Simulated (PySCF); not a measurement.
H2SeZn, singlet, geometry from GFN2-xTB (such geometries of metal compounds can be far from the true shape).

Here is a job for PySCF.
```python
from pyscf import gto, scf, dft, tdscf

mol = gto.M(
    atom='''
Zn   -0.69605658   -0.59596719   -0.77338730
H    -1.56166239   -0.70161800   -1.98175161
Se    0.62917515    0.55793418    0.69161305
H     1.05140463   -0.38912867    1.66852678
''',
    basis='6-31g',
    verbose=3,
)

mf = dft.RKS(mol)
mf.xc = 'pbe0'
mf.kernel()
td = mf.TDDFT()
td.nstates = 10
td.kernel()
td.analyze()
```

Q: What is the computed lowest excitation energy found (PBE0/6-31G, TDDFT in PySCF)?

A: 4.26 eV

Q: What number of basis functions does PBE0/6-31G, TDDFT give?

A: 58

Q: Give the nuclear repulsion energy at the level PBE0/6-31G, TDDFT.

A: 269.4973 Eh

Q: Estimate the total energy that PBE0/6-31G, TDDFT returns for this input.

A: -4180.9062 Eh

Q: Predict the HOMO-LUMO gap from PBE0/6-31G, TDDFT.

A: 5.54 eV

Q: Roughly what does it cost on one core?

A: about 40 core-seconds (a rough figure).
